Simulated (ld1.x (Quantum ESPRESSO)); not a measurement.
# Scattering properties, TM semilocal potential for iodine (I)

```
Element                 : iodine (I)
Generator               : ld1.x (Quantum ESPRESSO) 7.5
Type                    : norm-conserving Troullier–Martins (semilocal form)
Functional              : PBEsol
Relativity              : scalar-relativistic
Frozen core             : [Kr] 4d10
Valence charge          : 7
Reference configuration : 5s1 5p6
Partial waves           : 5p (bound): rc 1.60 bohr; 5s (bound): rc 1.45 bohr
Local potential         : the s channel
Core correction         : a·sin(br)/r model core inside 1.40 bohr
```

The phase is arctan(r·u′/u) with u = r·R(r), unwrapped; energies in Ry, scanned from -3 to 5 Ry. A pole is an energy at which the radial function vanishes at the test radius. The pseudo phase is shifted by a multiple of π to meet the all-electron one at the reference energy, and phase errors are pseudo minus all-electron; the curves can meet again beyond the range given. Levels narrower than the energy grid can be missing from the lists of poles.

```tsv
channel	radius (bohr)	reference energy (Ry)	poles, all-electron	poles, pseudo	unbroken range about the reference energy with phases within 0.05 rad	phase error 1 Ry above the reference energy (rad)
s	1.75	-1.34	4.52	2.94	below 2.1	-0.013
p	1.75	-0.56	none	4.12	below 0.6	-0.037
```

Phases in the s channel:

| E (Ry) | all-electron | pseudo |
| --- | --- | --- |
| -3.00 | 0.911 | 0.900 |
| -2.76 | 0.838 | 0.828 |
| -2.52 | 0.747 | 0.737 |
| -2.28 | 0.631 | 0.623 |
| -2.04 | 0.484 | 0.478 |
| -1.80 | 0.300 | 0.296 |
| -1.56 | 0.081 | 0.080 |
| -1.32 | -0.160 | -0.160 |
| -1.08 | -0.398 | -0.399 |
| -0.84 | -0.608 | -0.612 |
| -0.60 | -0.781 | -0.789 |
| -0.36 | -0.919 | -0.931 |
| -0.12 | -1.027 | -1.043 |
| 0.12 | -1.113 | -1.133 |
| 0.36 | -1.182 | -1.205 |
| 0.60 | -1.238 | -1.264 |
| 0.84 | -1.285 | -1.314 |
| 1.08 | -1.324 | -1.356 |
| 1.32 | -1.357 | -1.393 |
| 1.56 | -1.386 | -1.425 |
| 1.80 | -1.411 | -1.454 |
| 2.04 | -1.433 | -1.481 |
| 2.28 | -1.452 | -1.506 |
| 2.52 | -1.470 | -1.530 |
| 2.76 | -1.486 | -1.553 |
| 3.00 | -1.500 | -1.576 |
| 3.24 | -1.513 | -1.600 |
| 3.48 | -1.526 | -1.625 |
| 3.72 | -1.537 | -1.652 |
| 3.96 | -1.548 | -1.683 |
| 4.20 | -1.558 | -1.720 |
| 4.44 | -1.568 | -1.767 |
| 4.68 | -1.577 | -1.830 |
| 4.92 | -1.586 | -1.922 |

The run behind this took 2.9 s on one thread (processor not recorded).
